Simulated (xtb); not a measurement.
Relaxation of [Zr(OH)3]+ (intended: SMILES [OH][Zr+]([OH])[OH]; every atom displaced at random, sigma 0.20 A). Method: GFN2-xTB as run in xtb.

```bash
xtb start.xyz --gfn 2 --chrg 1 --uhf 0 --ohess vtight --cycles 600 --iterations 500
```

```xyz
7

Zr    -0.120990     0.085086    -0.058226
O      0.198509     0.951444    -1.804487
H     -0.214717     1.498400    -2.667853
O      1.236240     0.272924     1.275988
H      1.685132     0.267815     2.068780
O     -1.128216    -1.238457     0.798845
H     -1.656083    -1.837260     0.386911
```

Output:

```
   -------------------------------------------------
          |                Calculation Setup                |
           -------------------------------------------------

          program call               : xtb start.xyz --gfn 2 --chrg 1 --uhf 0 --ohess vtight --cycles 600 --iterations 500
          coordinate file            : start.xyz


           -------------------------------------------------
          |                 G F N 2 - x T B                 |
           -------------------------------------------------

        Reference                      10.1021/acs.jctc.8b01176
      * Hamiltonian:
        H0-scaling (s, p, d)           1.850000    2.230000    2.230000
        zeta-weighting                 0.500000
      * Dispersion:
        s8                             2.700000
        a1                             0.520000
        a2                             5.000000
        s9                             5.000000
      * Repulsion:
        kExp                           1.500000    1.000000
        rExp                           1.000000
      * Coulomb:
        alpha                          2.000000
        third order                    shell-resolved
        anisotropic                    true
        a3                             3.000000
        a5                             4.000000
        cn-shift                       1.200000
        cn-exp                         4.000000
        max-rad                        5.000000


          ...................................................
          :                      SETUP                      :
          :.................................................:
          :  # basis functions                  25          :
          :  # atomic orbitals                  24          :
          :  # shells                           12          :
          :  # electrons                        24          :
          :  max. iterations                   500          :
          :  Hamiltonian                  GFN2-xTB          :
          :  restarted?                      false          :
          :  GBSA solvation                  false          :
          :  PC potential                    false          :
          :  electronic temp.          300.0000000     K    :
          :  accuracy                    1.0000000          :
          :  -> integral cutoff          0.2500000E+02      :
          :  -> integral neglect         0.1000000E-07      :
          :  -> SCF convergence          0.1000000E-05 Eh   :
          :  -> wf. convergence          0.1000000E-03 e    :
          :  Broyden damping             0.4000000          :
          :  net charge                          1          :
          :  unpaired electrons                  0          :
          ...................................................

 iter      E             dE          RMSdq      gap      omega  full diag
   1    -14.8586600 -0.148587E+02  0.167E+01    1.80       0.0  T
   2    -14.9742014 -0.115541E+00  0.108E+01    3.63       1.0  T
   3    -14.9674298  0.677154E-02  0.424E+00    2.25       1.0  T
   4    -14.9898285 -0.223987E-01  0.807E-01    2.88       1.0  T
   5    -14.9907300 -0.901500E-03  0.254E-01    3.01       1.0  T
   6    -14.9907369 -0.689420E-05  0.857E-02    3.03       1.0  T
   7    -14.9907414 -0.444521E-05  0.209E-02    3.02       1.8  T
   8    -14.9907418 -0.451162E-06  0.386E-03    3.03       9.8  T
   9    -14.9907418 -0.620126E-09  0.176E-03    3.03      21.5  T
  10    -14.9907418 -0.600927E-08  0.436E-04    3.03      86.6  T
  11    -14.9907418 -0.541984E-10  0.287E-04    3.03     131.8  T

   *** convergence criteria satisfied after 11 iterations ***

         #    Occupation            Energy/Eh            Energy/eV
      -------------------------------------------------------------
         1        2.0000           -0.9349683             -25.4418
       ...           ...                  ...                  ...
         6        2.0000           -0.7116616             -19.3653
         7        2.0000           -0.6707606             -18.2523
         8        2.0000           -0.6601359             -17.9632
         9        2.0000           -0.6430990             -17.4996
        10        2.0000           -0.6381334             -17.3645
        11        2.0000           -0.6250624             -17.0088
        12        2.0000           -0.6231179             -16.9559 (HOMO)
        13                         -0.5119133             -13.9299 (LUMO)
        14                         -0.4797928             -13.0558
        15                         -0.4733085             -12.8794
        16                         -0.4527244             -12.3193
        17                         -0.4182614             -11.3815
       ...                                ...                  ...
        24                          0.5050603              13.7434
[...]


Wiberg/Mayer (AO) data.
largest (>0.10) Wiberg bond orders for each atom

 ---------------------------------------------------------------------------
     #   Z sym  total        # sym  WBO       # sym  WBO       # sym  WBO
 ---------------------------------------------------------------------------
     1  40 Zr   3.980 --     4 O    1.284     2 O    1.284     6 O    1.284
     2   8 O    2.205 --     1 Zr   1.284     3 H    0.791
     3   1 H    0.843 --     2 O    0.791
     4   8 O    2.205 --     1 Zr   1.284     5 H    0.791
     5   1 H    0.843 --     4 O    0.791
     6   8 O    2.205 --     1 Zr   1.284     7 H    0.791
     7   1 H    0.843 --     6 O    0.791
 ---------------------------------------------------------------------------

Topologies differ in total number of bonds
Writing topology from bond orders to xtbtopo.mol

molecular dipole:
                 x           y           z       tot (Debye)
 q only:        0.000       0.000       0.000
   full:        0.001       0.000       0.000       0.002
molecular quadrupole (traceless):
                xx          xy          yy          xz          yz          zz
 q only:       -0.926       4.600      -1.240       2.441      -2.540       2.166
  q+dip:       -1.191       5.913      -1.594       3.138      -3.264       2.785
   full:       -0.660       3.271      -0.879       1.732      -1.808       1.539

           -------------------------------------------------
          |                Geometry Summary                 |
           -------------------------------------------------

      molecular mass/u    :      142.2456786
   center of mass at/Å    :       -0.0001307      -0.0001457      -0.0002206
  moments of inertia/u·Å² :        0.9200089E+02   0.9203102E+02   0.1840319E+03
rotational constants/cm⁻¹ :        0.1832334E+00   0.1831734E+00   0.9160168E-01

 * 6 selected distances

     #   Z          #   Z                                           value/Å
     1  40 Zr       2   8 O                                       1.8282206
     2   8 O        3   1 H                                       0.9657541
     1  40 Zr       4   8 O                                       1.8281883
     4   8 O        5   1 H                                       0.9657585
     1  40 Zr       6   8 O                                       1.8282270 (max)
     6   8 O        7   1 H                                       0.9657403 (min)

 * 2 distinct bonds (by element types)

   Z      Z             #   av. dist./Å        max./Å        min./Å
   1 H    8 O           3     0.9657510     0.9657585     0.9657403
   8 O   40 Zr          3     1.8282119     1.8282270     1.8281883

           -------------------------------------------------
          |               Frequency Printout                |
           -------------------------------------------------
 projected vibrational frequencies (cm⁻¹)
eigval :       -0.00    -0.00    -0.00    -0.00     0.00     0.00
eigval :       75.87   110.33   111.04   111.19   289.79   290.34
Refinement of some symmetry elements was terminated before convergence was reached.
Some symmetry elements may remain unidentified.
Molecule has the following symmetry elements: (C3) 3*(C2) (S3) 4*(sigma)
It seems to be the D3h point group
eigval :      377.84   377.95   405.94   603.41   673.83   673.85
eigval :     3524.73  3524.88  3539.41
 reduced masses (amu)
   1: 21.73   2: 35.08   3: 17.80   4: 59.42   5: 60.25   6: 39.72   7: 39.61   8:  6.00
   9: 21.15  10: 18.31  11:  6.89  12:  6.88  13:  2.93  14:  2.93  15:  4.70  16: 15.11
  17: 31.28  18: 31.28  19:  1.89  20:  1.89  21:  1.90
 IR intensities (km·mol⁻¹)
   1:  1.05   2:  2.89   3:  0.51   4:  6.24   5:  6.34   6:  3.52   7: 20.63   8:  0.14
   9:  0.93  10:  0.78  11:405.50  12:404.50  13:  0.00  14:  0.03  15:673.92  16:  0.00
  17: 55.39  18: 55.30  19:361.45  20:361.93  21:  0.02
 Raman intensities (Ä⁴*amu⁻¹)
   1:  0.00   2:  0.00   3:  0.00   4:  0.00   5:  0.00   6:  0.00   7:  0.00   8:  0.00
   9:  0.00  10:  0.00  11:  0.00  12:  0.00  13:  0.00  14:  0.00  15:  0.00  16:  0.00
  17:  0.00  18:  0.00  19:  0.00  20:  0.00  21:  0.00
 output can be read by thermo (or use thermo option).
 writing <g98.out> molden fake output.
 recommended (thermochemical) frequency scaling factor: 1.0
           -------------------------------------------------
          |             Thermodynamic Functions             |
           -------------------------------------------------

d3h symmetry found (for desy threshold:  0.10E+00) used in thermo

          ...................................................
          :                      SETUP                      :
          :.................................................:
          :  # frequencies                          15      :
          :  # imaginary freq.                       0      :
          :  linear?                             false      :
          :  only rotor calc.                    false      :
          :  symmetry                              d3h      :
          :  rotational number                       6      :
          :  scaling factor                  1.0000000      :
          :  rotor cutoff                   50.0000000 cm⁻¹ :
          :  imag. cutoff                  -20.0000000 cm⁻¹ :
          :.................................................:

    mode    ω/cm⁻¹     T·S(HO)/kcal·mol⁻¹    T·S(FR)/kcal·mol⁻¹   T·S(vib)
   ------------------------------------------------------------------------
       1     75.87    -1.19111 ( 84.13%)    -0.93249 ( 15.87%)    -1.15007
       2    110.33    -0.97290 ( 95.95%)    -0.82173 (  4.05%)    -0.96678
       3    111.04    -0.96918 ( 96.05%)    -0.81982 (  3.95%)    -0.96328
       4    111.19    -0.96839 ( 96.07%)    -0.81942 (  3.93%)    -0.96254
       5    289.79    -0.43983 ( 99.91%)    -0.53588 (  0.09%)    -0.43992
       6    290.34    -0.43888 ( 99.91%)    -0.53532 (  0.09%)    -0.43896
   ------------------------------------------------------------------------

   temp. (K)  partition function   enthalpy   heat capacity  entropy
                                   cal/mol     cal/K/mol   cal/K/mol   J/K/mol
 298.15  VIB   153.                 3238.935     18.180     20.665
         ROT  0.159E+05              888.752      2.981     22.205
         INT  0.243E+07             4127.688     21.160     42.870
         TR   0.164E+28             1481.254      4.968     40.750
         TOT                        5608.9415    26.1286    83.6202   349.8668

       T/K    H(0)-H(T)+PV         H(T)/Eh          T*S/Eh         G(T)/Eh
   ------------------------------------------------------------------------
    298.15    0.893842E-02    0.424056E-01    0.397306E-01    0.267495E-02
   ------------------------------------------------------------------------

         :::::::::::::::::::::::::::::::::::::::::::::::::::::
         ::                  THERMODYNAMIC                  ::
         :::::::::::::::::::::::::::::::::::::::::::::::::::::
         :: total free energy         -14.942403003425 Eh   ::
         ::.................................................::
         :: total energy              -14.945077948574 Eh   ::
         :: zero point energy           0.033467167868 Eh   ::
         :: G(RRHO) w/o ZPVE           -0.030792222719 Eh   ::
         :: G(RRHO) contrib.            0.002674945149 Eh   ::
         :::::::::::::::::::::::::::::::::::::::::::::::::::::

optimized geometry written to: xtbopt.xyz


           -------------------------------------------------
          | TOTAL ENERGY              -14.945077948574 Eh   |
          | TOTAL ENTHALPY            -14.902672363424 Eh   |
          | TOTAL FREE ENERGY         -14.942403003425 Eh   |
          | GRADIENT NORM               0.000021452101 Eh/α |
          | HOMO-LUMO GAP               3.529815774916 eV   |
           -------------------------------------------------
```

Outcome: the intended bonds are there; minimum. Bonds are judged by distance (1.2 times the sum of covalent radii, 1.32 for bridging hydrogen, 1.5 where pieces are held stiffly; atoms across a flat four-ring of two O, N, S or halogen bridges, and doubly bridged s-block atoms, are not joined).
